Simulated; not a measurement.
Aminocarbene, CH3N, SMILES `[CH]N` (charge 0, multiplicity 3). This triplet is an excited state; the ground state is a singlet.

Cartesian coordinates (Å):
SMILES: [CH]N
```xyz
5

C      0.7883    -0.1169     0.3547
N     -0.4660     0.0580    -0.1486
H      1.7119    -0.0729    -0.2226
H     -0.9628     0.8851     0.1576
H     -1.0714    -0.7533    -0.1411
```
Charge 0, spin multiplicity 3.

Frozen-core energies in 6-31g from the program at a geometry from PBE0-D3(BJ)/def2-TZVP; the HF reference has <S^2> = 2.01 and the T1 diagnostic is 0.017.

| level | energy (Ha) | difference from CCSDTQ (mHa) |
|---|---|---|
| HF | -93.91930 | 186.05 |
| MP2 | -94.07960 | 25.75 |
| CCSD | -94.10141 | 3.94 |
| CCSD(T) | -94.10458 | 0.77 |
| CCSDT(Q) | -94.10537 | -0.02 |
| CCSDTQ | -94.10535 | 0.00 |
